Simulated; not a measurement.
Relaxation of `C[Si](C)(C)[Si](C)(C)[Si](C)(C)[Si](C)(C)[Si](C)(C)[Si](C)(C)[Si](C)(C)C` with RKS PBE-D4/def2-SVP.

```sh
$ dft run in.yaml --threads 2 --pin off --events-out ev --progress --plain --max-ram 32768MiB --backend cuda --devices 0, --max-vram 18GiB
```

```yaml
crystal:
  periodic: [false, false, false]
  atoms:
    - {symbol: C, position_ang: [6.306220, 0.521940, 2.053970]}
    - {symbol: Si, position_ang: [4.583580, 0.965940, 1.336190]}
    - {symbol: C, position_ang: [4.545470, 2.863790, 1.097330]}
    - {symbol: C, position_ang: [3.281940, 0.539950, 2.671130]}
    - {symbol: Si, position_ang: [4.071370, -0.154490, -0.674520]}
    - {symbol: C, position_ang: [5.249900, 0.494350, -2.049980]}
    - {symbol: C, position_ang: [4.543330, -2.004040, -0.473940]}
    - {symbol: Si, position_ang: [1.806820, -0.097440, -1.399940]}
    - {symbol: C, position_ang: [1.144170, 1.644720, -0.948670]}
    - {symbol: C, position_ang: [1.720820, -0.156720, -3.319730]}
    - {symbol: Si, position_ang: [0.250860, -1.670810, -0.560940]}
    - {symbol: C, position_ang: [0.664270, -3.376050, -1.349710]}
    - {symbol: C, position_ang: [0.633450, -1.903630, 1.305260]}
    - {symbol: Si, position_ang: [-2.085630, -1.218230, -0.724420]}
    - {symbol: C, position_ang: [-2.381660, -0.374240, -2.424180]}
    - {symbol: C, position_ang: [-3.081170, -2.862360, -0.820950]}
    - {symbol: Si, position_ang: [-3.132290, 0.138700, 0.911340]}
    - {symbol: C, position_ang: [-3.285310, -0.884850, 2.527720]}
    - {symbol: C, position_ang: [-1.907200, 1.547080, 1.351580]}
    - {symbol: Si, position_ang: [-5.219780, 1.118440, 0.389710]}
    - {symbol: C, position_ang: [-6.161720, 1.904010, 1.866130]}
    - {symbol: C, position_ang: [-4.977600, 2.490930, -0.923250]}
    - {symbol: C, position_ang: [-6.370650, -0.211130, -0.367370]}
    - {symbol: H, position_ang: [6.516440, 1.062050, 2.974140]}
    - {symbol: H, position_ang: [6.375570, -0.539390, 2.274820]}
    - {symbol: H, position_ang: [7.096530, 0.760410, 1.347760]}
    - {symbol: H, position_ang: [5.260310, 3.180900, 0.344130]}
    - {symbol: H, position_ang: [4.783130, 3.393240, 2.016030]}
    - {symbol: H, position_ang: [3.563250, 3.194980, 0.774500]}
    - {symbol: H, position_ang: [3.489680, 1.036310, 3.614840]}
    - {symbol: H, position_ang: [2.288120, 0.842480, 2.355350]}
    - {symbol: H, position_ang: [3.249810, -0.527420, 2.865830]}
    - {symbol: H, position_ang: [6.293850, 0.393060, -1.765560]}
    - {symbol: H, position_ang: [5.069050, 1.544120, -2.259450]}
    - {symbol: H, position_ang: [5.112040, -0.051620, -2.978460]}
    - {symbol: H, position_ang: [4.373090, -2.562950, -1.389150]}
    - {symbol: H, position_ang: [3.957280, -2.474080, 0.309250]}
    - {symbol: H, position_ang: [5.590380, -2.122310, -0.212100]}
    - {symbol: H, position_ang: [0.131760, 1.797620, -1.309190]}
    - {symbol: H, position_ang: [1.763030, 2.427170, -1.377050]}
    - {symbol: H, position_ang: [1.132200, 1.792340, 0.125970]}
    - {symbol: H, position_ang: [0.706260, -0.010860, -3.679070]}
    - {symbol: H, position_ang: [2.068190, -1.112000, -3.700490]}
    - {symbol: H, position_ang: [2.337360, 0.616550, -3.768350]}
    - {symbol: H, position_ang: [1.703100, -3.649440, -1.188860]}
    - {symbol: H, position_ang: [0.051480, -4.168870, -0.931400]}
    - {symbol: H, position_ang: [0.492330, -3.362250, -2.421290]}
    - {symbol: H, position_ang: [0.014140, -2.677920, 1.747590]}
    - {symbol: H, position_ang: [1.668990, -2.184610, 1.470120]}
    - {symbol: H, position_ang: [0.454800, -0.988860, 1.860310]}
    - {symbol: H, position_ang: [-1.971650, -0.956930, -3.243290]}
    - {symbol: H, position_ang: [-3.441080, -0.241870, -2.622050]}
    - {symbol: H, position_ang: [-1.919770, 0.607210, -2.460560]}
    - {symbol: H, position_ang: [-2.749390, -3.485500, -1.645960]}
    - {symbol: H, position_ang: [-4.143120, -2.679330, -0.958410]}
    - {symbol: H, position_ang: [-2.965850, -3.440430, 0.090560]}
    - {symbol: H, position_ang: [-3.949030, -1.733460, 2.396880]}
    - {symbol: H, position_ang: [-3.675720, -0.288380, 3.347170]}
    - {symbol: H, position_ang: [-2.318890, -1.270400, 2.838160]}
    - {symbol: H, position_ang: [-2.283430, 2.165230, 2.161210]}
    - {symbol: H, position_ang: [-0.944280, 1.153820, 1.662780]}
    - {symbol: H, position_ang: [-1.733310, 2.197060, 0.500630]}
    - {symbol: H, position_ang: [-6.359600, 1.166790, 2.639000]}
    - {symbol: H, position_ang: [-5.583900, 2.704860, 2.318740]}
    - {symbol: H, position_ang: [-7.117810, 2.322870, 1.560950]}
    - {symbol: H, position_ang: [-4.478450, 2.100400, -1.804790]}
    - {symbol: H, position_ang: [-5.921640, 2.921110, -1.245910]}
    - {symbol: H, position_ang: [-4.365840, 3.300330, -0.536300]}
    - {symbol: H, position_ang: [-5.951350, -0.615380, -1.283820]}
    - {symbol: H, position_ang: [-6.515070, -1.040700, 0.318310]}
    - {symbol: H, position_ang: [-7.352180, 0.188180, -0.606280]}
basis:
  gaussian: {orbitals: def2-SVP, fitting: {mean_field: def2-universal-jkfit}}
hamiltonian: {xc: pbe, dispersion: d4}
scf: {lower_state_search: "off"}
output: {orbitals: {seedname: orbitals}}
relax: {f_tol: 0.03, max_steps: 70}
```

It took 38 s on 2 threads of AMD EPYC 7R13 on a shared host and a share (18 GiB) of an NVIDIA H100 80GB HBM3, peak host memory 1.1 GiB.

Positions (Å) and forces (eV/Å) at steps 1, 2, 3 of 5:

```xyz
71
step=1 energy=-72442.9701 eV
C     6.306    0.522    2.054   -0.776    0.004   -0.604
Si    4.584    0.966    1.336   -0.136    0.451    0.678
C     4.545    2.864    1.097   -0.018   -0.888   -0.075
C     3.282    0.540    2.671    0.546    0.104   -0.667
Si    4.071   -0.154   -0.675    0.434   -0.678   -0.251
C     5.250    0.494   -2.050   -0.726   -0.063    0.527
C     4.543   -2.004   -0.474   -0.214    0.739    0.089
Si    1.807   -0.097   -1.400   -0.511    0.823   -0.367
C     1.144    1.645   -0.949    0.284   -0.677   -0.068
C     1.721   -0.157   -3.320    0.237   -0.165    0.810
Si    0.251   -1.671   -0.561    0.467   -0.548    0.736
C     0.664   -3.376   -1.350   -0.397    0.791    0.123
C     0.633   -1.904    1.305   -0.196    0.188   -0.701
Si   -2.086   -1.218   -0.724   -0.547    0.056   -0.833
C    -2.382   -0.374   -2.424    0.176   -0.242    0.701
C    -3.081   -2.862   -0.821    0.641    0.586    0.223
Si   -3.132    0.139    0.911    0.630    0.129    0.776
C    -3.285   -0.885    2.528   -0.085    0.294   -0.750
C    -1.907    1.547    1.352   -0.567   -0.432   -0.298
Si   -5.220    1.118    0.390   -0.625    0.116   -0.537
C    -6.162    1.904    1.866    0.753   -0.483   -0.492
C    -4.978    2.491   -0.923    0.050   -0.664    0.614
C    -6.371   -0.211   -0.367    0.596    0.533    0.372
H     6.516    1.062    2.974   -0.025    0.459    0.622
H     6.376   -0.539    2.275    0.038   -0.791    0.146
H     7.097    0.760    1.348    0.578    0.175   -0.535
H     5.260    3.181    0.344    0.549    0.220   -0.581
H     4.783    3.393    2.016    0.191    0.266    0.732
H     3.563    3.195    0.774   -0.756    0.217   -0.262
H     3.490    1.036    3.615    0.256    0.424    0.651
H     2.288    0.842    2.355   -0.738    0.224   -0.275
H     3.250   -0.527    2.866   -0.023   -0.818    0.123
H     6.294    0.393   -1.766    0.706   -0.126    0.354
H     5.069    1.544   -2.259   -0.132    0.804   -0.164
H     5.112   -0.052   -2.978   -0.176   -0.453   -0.662
H     4.373   -2.563   -1.389   -0.179   -0.341   -0.736
H     3.957   -2.474    0.309   -0.468   -0.363    0.602
H     5.590   -2.122   -0.212    0.810   -0.020    0.205
H     0.132    1.798   -1.309   -0.774    0.031   -0.298
H     1.763    2.427   -1.377    0.537    0.554   -0.350
H     1.132    1.792    0.126   -0.016    0.114    0.842
H     0.706   -0.011   -3.679   -0.805    0.102   -0.117
H     2.068   -1.112   -3.700    0.268   -0.738   -0.302
H     2.337    0.617   -3.768    0.507    0.598   -0.255
H     1.703   -3.649   -1.189    0.796   -0.046    0.190
H     0.051   -4.169   -0.931   -0.520   -0.535    0.358
H     0.492   -3.362   -2.421   -0.129   -0.003   -0.834
H     0.014   -2.678    1.748   -0.533   -0.600    0.270
H     1.669   -2.185    1.470    0.805   -0.202    0.036
H     0.455   -0.989    1.860   -0.144    0.717    0.427
H    -1.972   -0.957   -3.243    0.363   -0.504   -0.575
H    -3.441   -0.242   -2.622   -0.830    0.071   -0.070
H    -1.920    0.607   -2.461    0.372    0.761   -0.016
H    -2.749   -3.486   -1.646    0.331   -0.413   -0.636
H    -4.143   -2.679   -0.958   -0.753    0.299   -0.085
H    -2.966   -3.440    0.091    0.078   -0.454    0.703
H    -3.949   -1.733    2.397   -0.515   -0.664   -0.100
H    -3.676   -0.288    3.347   -0.311    0.526    0.542
H    -2.319   -1.270    2.838    0.772   -0.262    0.150
H    -2.283    2.165    2.161   -0.356    0.433    0.618
H    -0.944    1.154    1.663    0.692   -0.390    0.209
H    -1.733    2.197    0.501    0.147    0.505   -0.664
H    -6.360    1.167    2.639   -0.132   -0.554    0.570
H    -5.584    2.705    2.319    0.445    0.581    0.331
H    -7.118    2.323    1.561   -0.619    0.230   -0.404
H    -4.478    2.100   -1.805    0.390   -0.325   -0.651
H    -5.922    2.921   -1.246   -0.762    0.237   -0.145
H    -4.366    3.300   -0.536    0.474    0.594    0.320
H    -5.951   -0.615   -1.284    0.364   -0.291   -0.681
H    -6.515   -1.041    0.318   -0.089   -0.623    0.535
H    -7.352    0.188   -0.606   -0.703    0.397   -0.141
71
step=2 energy=-72443.6914 eV
C     6.215    0.467    1.955   -0.336    0.106   -0.083
Si    4.474    0.953    1.323    0.097   -0.150   -0.075
C     4.469    2.841    1.040   -0.055   -0.332    0.010
C     3.197    0.513    2.668    0.241    0.142   -0.153
Si    4.005   -0.248   -0.673   -0.132    0.299    0.026
C     5.132    0.487   -2.047   -0.164   -0.181    0.231
C     4.511   -2.082   -0.435   -0.169    0.281   -0.085
Si    1.713    0.021   -1.367    0.212   -0.309    0.047
C     1.083    1.768   -0.904    0.212   -0.243   -0.101
C     1.719   -0.137   -3.284   -0.158    0.024    0.357
Si    0.268   -1.646   -0.431   -0.187    0.117   -0.335
C     0.608   -3.319   -1.320    0.068    0.330    0.189
C     0.635   -1.886    1.432   -0.155    0.028   -0.300
Si   -2.073   -1.150   -0.808    0.184   -0.111    0.379
C    -2.366   -0.306   -2.503    0.107   -0.134    0.290
C    -3.002   -2.835   -0.820    0.101    0.346   -0.029
Si   -3.005    0.163    0.964   -0.167   -0.052   -0.271
C    -3.246   -0.904    2.541    0.133    0.149   -0.296
C    -1.835    1.622    1.375   -0.248   -0.221    0.004
Si   -5.131    1.047    0.318    0.106    0.084    0.202
C    -5.998    1.811    1.847    0.132   -0.138   -0.306
C    -4.887    2.442   -0.962   -0.064   -0.254    0.161
C    -6.305   -0.274   -0.406    0.271    0.182    0.107
H     6.426    1.023    2.885    0.090    0.090    0.200
H     6.290   -0.610    2.180   -0.018   -0.198    0.031
H     7.007    0.718    1.228    0.099    0.054   -0.154
H     5.207    3.141    0.276    0.124    0.012   -0.138
H     4.727    3.362    1.979    0.036    0.107    0.181
H     3.477    3.195    0.713   -0.186    0.076   -0.062
H     3.445    1.028    3.613    0.014    0.092    0.188
H     2.183    0.823    2.364   -0.195    0.057   -0.047
H     3.174   -0.571    2.867    0.003   -0.186    0.020
H     6.188    0.389   -1.741    0.214   -0.011    0.028
H     4.935    1.555   -2.241   -0.094    0.166    0.014
H     5.003   -0.063   -2.995   -0.022   -0.101   -0.201
H     4.345   -2.643   -1.371   -0.035   -0.150   -0.173
H     3.924   -2.566    0.362   -0.118   -0.087    0.148
H     5.580   -2.165   -0.174    0.175    0.028    0.048
H     0.062    1.925   -1.290   -0.201    0.029   -0.074
H     1.739    2.541   -1.341    0.110    0.153   -0.076
H     1.063    1.914    0.188   -0.006    0.017    0.185
H     0.693    0.004   -3.665   -0.199    0.025   -0.146
H     2.078   -1.123   -3.630    0.053   -0.156    0.034
H     2.362    0.636   -3.738    0.120    0.156   -0.055
H     1.664   -3.599   -1.163    0.218   -0.115    0.003
H    -0.024   -4.123   -0.906   -0.132   -0.131    0.100
H     0.428   -3.271   -2.408   -0.049    0.085   -0.151
H    -0.011   -2.673    1.857   -0.127   -0.143    0.080
H     1.686   -2.188    1.581    0.192   -0.048    0.020
H     0.464   -0.958    2.003   -0.030    0.160    0.101
H    -1.940   -0.911   -3.321    0.089   -0.114   -0.152
H    -3.447   -0.191   -2.692   -0.201    0.019   -0.027
H    -1.903    0.695   -2.543    0.086    0.185   -0.002
H    -2.653   -3.475   -1.648    0.079   -0.113   -0.163
H    -4.080   -2.650   -0.962   -0.234   -0.014   -0.034
H    -2.877   -3.396    0.121    0.065   -0.028    0.168
H    -3.926   -1.757    2.372   -0.097   -0.113   -0.090
H    -3.665   -0.294    3.359   -0.069    0.129    0.139
H    -2.273   -1.304    2.874    0.182   -0.106    0.109
H    -2.250    2.240    2.190   -0.066    0.112    0.156
H    -0.856    1.234    1.702    0.217   -0.047    0.078
H    -1.667    2.275    0.502    0.009    0.081   -0.159
H    -6.206    1.061    2.628   -0.014   -0.161    0.119
H    -5.408    2.624    2.302    0.143    0.130    0.054
H    -6.964    2.237    1.523   -0.208    0.102   -0.014
H    -4.399    2.066   -1.876    0.087   -0.052   -0.172
H    -5.865    2.872   -1.246   -0.160    0.076   -0.068
H    -4.266    3.258   -0.554    0.124    0.122    0.091
H    -5.899   -0.693   -1.342    0.062   -0.100   -0.185
H    -6.458   -1.106    0.302   -0.007   -0.149    0.128
H    -7.293    0.167   -0.628   -0.154    0.094   -0.046
71
step=3 energy=-72443.8170 eV
C     6.170    0.442    1.935   -0.038    0.006   -0.014
Si    4.430    0.936    1.326    0.045    0.041    0.111
C     4.424    2.816    1.010   -0.015   -0.045   -0.015
C     3.170    0.528    2.693    0.003    0.018   -0.035
Si    3.942   -0.230   -0.662    0.137   -0.092   -0.079
C     5.070    0.488   -2.040   -0.016    0.001    0.030
C     4.399   -2.079   -0.443   -0.034    0.021    0.002
Si    1.693    0.024   -1.340   -0.049    0.139   -0.127
C     1.101    1.793   -0.906    0.001   -0.020    0.006
C     1.654   -0.153   -3.250   -0.034   -0.032    0.030
Si    0.257   -1.614   -0.432    0.082   -0.171    0.098
C     0.638   -3.272   -1.322    0.030    0.042   -0.012
C     0.566   -1.879    1.440   -0.003    0.024   -0.022
Si   -2.031   -1.133   -0.781   -0.121   -0.068   -0.147
C    -2.292   -0.297   -2.486    0.004    0.008    0.026
C    -2.976   -2.804   -0.799   -0.008    0.031    0.025
Si   -2.967    0.174    0.944    0.087    0.038    0.164
C    -3.197   -0.923    2.499    0.014   -0.010   -0.046
C    -1.832    1.649    1.400   -0.005   -0.021   -0.016
Si   -5.064    1.042    0.314   -0.140    0.079   -0.021
C    -5.933    1.793    1.841    0.021   -0.022   -0.035
C    -4.832    2.423   -0.979    0.020   -0.030    0.016
C    -6.196   -0.309   -0.412    0.032    0.010    0.005
H     6.422    0.987    2.869    0.000    0.005    0.003
H     6.236   -0.645    2.152   -0.018    0.004   -0.013
H     6.951    0.684    1.184   -0.027   -0.002   -0.006
H     5.165    3.096    0.233   -0.009   -0.016    0.010
H     4.681    3.369    1.938    0.004   -0.012    0.001
H     3.428    3.168    0.672   -0.012   -0.004   -0.007
H     3.412    1.073    3.630    0.004    0.012    0.001
H     2.142    0.813    2.388    0.017   -0.003    0.011
H     3.162   -0.557    2.925   -0.002    0.008   -0.008
H     6.140    0.399   -1.754   -0.013   -0.004    0.009
H     4.859    1.563   -2.223   -0.018   -0.026    0.020
H     4.932   -0.052   -2.999   -0.023   -0.009    0.013
H     4.219   -2.652   -1.377   -0.007    0.025    0.004
H     3.803   -2.554    0.363   -0.010    0.017   -0.005
H     5.471   -2.191   -0.179   -0.010    0.024   -0.007
H     0.067    1.964   -1.272    0.010   -0.011   -0.011
H     1.758    2.558   -1.371    0.010   -0.027   -0.008
H     1.100    1.968    0.189    0.009   -0.016   -0.011
H     0.623   -0.023   -3.640   -0.014   -0.001    0.003
H     2.015   -1.151   -3.576   -0.010    0.024    0.037
H     2.297    0.612   -3.732    0.005   -0.001    0.032
H     1.701   -3.558   -1.179    0.006    0.008    0.003
H     0.010   -4.094   -0.920   -0.014    0.033    0.012
H     0.450   -3.205   -2.414   -0.004    0.027    0.038
H    -0.082   -2.688    1.837   -0.009   -0.001   -0.033
H     1.621   -2.163    1.634   -0.010   -0.001   -0.020
H     0.354   -0.962    2.026   -0.002    0.000   -0.021
H    -1.845   -0.900   -3.304    0.013   -0.011    0.031
H    -3.374   -0.182   -2.707   -0.003   -0.010    0.023
H    -1.833    0.713   -2.521    0.010   -0.012    0.015
H    -2.625   -3.457   -1.625    0.027    0.024    0.003
H    -4.064   -2.637   -0.938    0.001    0.013    0.001
H    -2.841   -3.360    0.153    0.020    0.039   -0.022
H    -3.878   -1.776    2.296    0.017    0.035   -0.014
H    -3.628   -0.336    3.337    0.000    0.008   -0.032
H    -2.228   -1.340    2.842    0.013    0.002   -0.006
H    -2.262    2.238    2.237   -0.018   -0.018   -0.005
H    -0.828    1.296    1.713   -0.004   -0.005    0.006
H    -1.692    2.335    0.539   -0.013   -0.027    0.015
H    -6.125    1.027    2.622    0.021   -0.006   -0.018
H    -5.329    2.602    2.301    0.014   -0.020   -0.018
H    -6.913    2.229    1.551    0.002   -0.001   -0.006
H    -4.331    2.042   -1.893    0.002   -0.006    0.004
H    -5.811    2.851   -1.283   -0.004   -0.006    0.011
H    -4.212    3.251   -0.576   -0.008   -0.020    0.006
H    -5.779   -0.726   -1.352    0.024   -0.001    0.000
H    -6.334   -1.149    0.299    0.012    0.014   -0.001
H    -7.200    0.105   -0.647    0.007    0.010    0.013
```

Single mean-field runs in def2-SVP are fitted with def2-universal-jkfit.
